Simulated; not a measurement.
Reactions of H8Si2Sn (`[SiH3][SiH2][SnH3]`).

Program: an electronic-structure code. Geometries: PBE0-D4/def2-TZVP. ΔE: electronic, gas phase. CCSD(T)/CBS is the MP2 limit (def2-TZVPP, def2-QZVPP) plus CCSD(T) − MP2 in def2-TZVPP, frozen cores. This one scheme is used for every species. Elements past krypton have def2 core potentials. For Ge, Sn outer-core shells are correlated without core-valence functions, which leaves a few kJ/mol of doubt a bond. Scalar relativity is left out up to krypton. One conformer a species, not always the lowest.

```json
{"reaction": "`[SiH3][SiH2][SnH3]` + `[SH][GeH3]` → `[SiH3][S][GeH3]` + `[SiH3][SnH3]`", "CCSD(T)/CBS(def2) (kcal/mol)": "-12.8"}
{"reaction": "`[SiH3][SiH2][SnH3]` + CH₃SH → `CS[SiH2][SiH3]` + `[SnH4]`", "CCSD(T)/CBS(def2) (kcal/mol)": "?"}
{"reaction": "`[SiH3][SiH2][SnH3]` + `C[SiH3]` → `C[SiH2][SnH3]` + `[SiH3][SiH3]`", "CCSD(T)/CBS(def2) (kcal/mol)": "2.2"}
{"reaction": "`[SiH3][SiH2][SnH3]` + `N=C([SiH3])S` → `N=C([SiH3])S[SiH3]` + `[SiH3][SnH3]`", "CCSD(T)/CBS(def2) (kcal/mol)": "-9.3"}
{"reaction": "`[SiH3][SiH2][SnH3]` + `OC(F)(F)F` → `F[C](F)(F)[SnH3]` + `O[SiH2][SiH3]`", "CCSD(T)/CBS(def2) (kcal/mol)": "?"}
{"reaction": "`[SiH3][SiH2][SnH3]` → `[SiH3][SnH2][SiH3]`", "CCSD(T)/CBS(def2) (kcal/mol)": "?"}
{"reaction": "`[SiH3][SiH2][SnH3]` + `N[SiH2][SiH](O)S` → `O[SiH](S)[SiH2][SiH3]` + `N[SiH2][SnH3]`", "CCSD(T)/CBS(def2) (kcal/mol)": "1.5"}
{"reaction": "`[SiH3][SiH2][SnH3]` + `OB(F)C1=CO1` → `[SnH3][C]1=CO1` + `OB(F)[SiH2][SiH3]`", "CCSD(T)/CBS(def2) (kcal/mol)": "19.7"}
{"reaction": "`[SiH3][SiH2][SnH3]` + `[BH2][SnH2][OH]` → `[OH][SnH3]` + `[BH2][SnH2][SiH2][SiH3]`", "CCSD(T)/CBS(def2) (kcal/mol)": "-1.1"}
{"reaction": "`[SiH3][SiH2][SnH3]` + `[CH3][AlH][SiH3]` → `[CH3][AlH][SiH2][SnH3]` + `[SiH3][SiH3]`", "CCSD(T)/CBS(def2) (kcal/mol)": "-1.0"}
```

(1) Fill in the missing values. (Best estimate.)

Largest T1 diagnostic: 0.026, for `[SnH3][C]1=CO1`, so its coupled-cluster energy is less sure.

Results:

(1) The calculation gave: `[SiH3][SiH2][SnH3]` + CH₃SH → `CS[SiH2][SiH3]` + `[SnH4]`: -4.1 kcal/mol; `[SiH3][SiH2][SnH3]` + `OC(F)(F)F` → `F[C](F)(F)[SnH3]` + `O[SiH2][SiH3]`: -4.9 kcal/mol; `[SiH3][SiH2][SnH3]` → `[SiH3][SnH2][SiH3]`: -5.8 kcal/mol.

Wall times of runs on species here (5 to 13 atoms): PBE0-D4/def2-TZVPP single point (27 runs), 0.35 to 6 s each; MP2/def2-QZVPP single point (23 runs), 7.5 to 38 s each; PBE0-D4/def2-TZVP relaxation (27 runs), 2.6 s to 1.8 min each; PBE0-D4/def2-TZVP vibrational analysis (22 runs), 7.5 s to 3.2 min each. They ran on 2 to 4 threads of various AMD EPYC, Arm Neoverse and Intel Xeon processors (where recorded). Some hosts were shared, and the program was a development build.
